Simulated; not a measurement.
A nudged elastic band was laid between two geometries of ClGeH3 + H2O (8 atoms, charge 0, multiplicity 1).

All numbers below come from RKS PBE-D4/def2-SVP.

```json
{
  "movable images": "7",
  "climbing image": "yes",
  "spring": "5.0 eV/Å²",
  "optimiser": "quadratic models (default)",
  "start path": "through a guess of the saddle point",
  "force threshold": "0.05 eV/Å",
  "iteration limit": "60",
  "end points": "relaxed"
}
```

Initial state:

```xyz
8
Properties=species:S:1:pos:R:3
Ge -0.123 0.335 -0.087
H -0.260 0.488 1.443
H 1.321 0.136 -0.582
H -0.813 1.521 -0.811
Cl -1.311 -1.422 -0.703
O 1.117 -2.187 1.191
H 0.460 -2.476 0.524
H 0.590 -2.216 2.012
```

Final state:

```xyz
8
Properties=species:S:1:pos:R:3
Ge -0.019 -0.354 -0.770
H 0.865 -0.611 3.549
H 1.352 0.229 -1.160
H -1.088 0.674 -0.316
Cl -0.858 -1.403 -2.488
O 0.355 -1.537 0.526
H -0.448 -1.995 0.840
H 0.822 -0.823 2.808
```

Q: Which bonds break or form, and what moves?

A: Bonds broken: Ge1–H2, O6–H8. Bonds formed: Ge1–O6, H2–H8. ClGeH3 + H2O becomes ClGeH3O + H2.

Q: Give the energies along the band, and the barrier.

A: The forces met the threshold. The highest image is number 3 of 0 to 8, 1.55 eV above the first end and 1.54 eV above the last; the last end lies 0.01 eV above the first. A vibrational analysis at the climbing image gives one clearly imaginary mode, 1152i cm⁻¹: a first-order saddle point. The orbitals stay closed-shell, which can raise the energy where a bond breaks towards radicals; this wasn't checked here.

```tsv
image	path coordinate (Å)	energy (eV)	Ge1–H2 (Å)	O6–H8 (Å)	Ge1–O6 (Å)
0	0.00	0.00	1.54	0.98	3.09
1	1.06	0.11	1.54	0.97	3.14
2	2.12	0.64	1.58	0.98	2.72
3	3.19	1.55	1.89	1.17	2.00
4	3.96	0.43	2.43	1.80	1.82
5	4.74	0.06	3.11	2.31	1.79
6	5.52	0.02	3.69	2.49	1.79
7	6.29	0.01	4.09	2.46	1.79
8	7.07	0.01	4.42	2.44	1.79
```

Q: What is the geometry of the highest image?

A: 
```xyz
8
Properties=species:S:1:pos:R:3
Ge 0.093 -0.219 -0.112
H 0.666 0.181 1.642
H 1.377 0.348 -0.743
H -1.156 0.645 0.168
Cl -0.715 -1.533 -1.740
O 0.459 -1.849 0.992
H -0.307 -2.460 1.074
H 0.565 -0.933 1.707
```

Q: What are the harmonic wavenumbers there?

A: 1152i, 185, 225, 346, 424, 492, 524, 714, 733, 842, 880, 961, 1305, 1583, 1819, 2085, 2137, 3631 cm⁻¹.

Run time: 90 s on 2 threads of Intel(R) Xeon(R) 6975P-C (Granite Rapids), with other jobs on the host, peak memory 0.16 GiB.
